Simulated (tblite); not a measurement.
Calculated harmonic vibrations of the isolated species, GFN2-xTB (tblite), most abundant isotopes, no scaling. Errors from tens to a few hundred cm⁻¹ against measured bands are possible. Modes of hydrogen on silicon can be 10 to 20 % off. One conformer each. Open shells enter through the occupations alone, without spin polarisation, and single modes of such species can be off by tens of per cent. Thermal functions are those of the rigid rotor and harmonic oscillator, without mixing of conformers.

Problem. Order these by their ideal-gas entropy at 298.15 K and 1 bar, highest first (J/(mol K)).
A. `C(C[C@@H]([SiH3])C#C)[SiH2]` [radical]
B. `CO[Si@@H](C)O`
C. `[CH2]/C=C\C1[SiH2]C[SiH2]1` [radical]
D. `C/C([CH]Cl)=C\Cl` [radical]
E. `CC[SiH](O)O`

Solution. A (437.9), C (397.9), B (370.8), D (365.7), E (361.2).

| SMILES | atoms | mass (u) | symmetry number | modes under 300 cm⁻¹ | ZPE (kJ/mol) | S translation (J/(mol K)) | S rotation | S vibration | S spin | S | Cp |
| --- | --- | --- | --- | --- | --- | --- | --- | --- | --- | --- | --- |
| C#C[C@H]([SiH3])CC[SiH2] | 18 | 127.04 | 1 | 8 | 341.2 | 169.3 | 123.4 | 139.5 | 5.8 | 437.9 | 176.2 |
| [CH2]/C=C\C1[SiH2]C[SiH2]1 | 18 | 127.04 | 1 | 5 | 347.3 | 169.3 | 119.9 | 103.0 | 5.8 | 397.9 | 169.5 |
| CO[Si@@H](C)O | 13 | 92.03 | 1 | 7 | 262.0 | 165.3 | 111.2 | 94.3 | 0.0 | 370.8 | 123.3 |
| C/C([CH]Cl)=C\Cl | 11 | 122.98 | 1 | 5 | 197.2 | 168.9 | 119.6 | 71.5 | 5.8 | 365.7 | 111.7 |
| CC[SiH](O)O | 13 | 92.03 | 1 | 6 | 264.7 | 165.3 | 111.1 | 84.8 | 0.0 | 361.2 | 123.3 |

Entropies and Cp are for 298.15 K and 1 bar.

Time and hardware: 5 timed runs behind this (GFN2-xTB harmonic vibrations; inputs of 11 to 18 atoms) took 0.2 to 0.77 s of wall time each (median 0.28 s), on one thread of Arm Neoverse V1 or Arm Neoverse V2. The hosts were shared with other jobs.
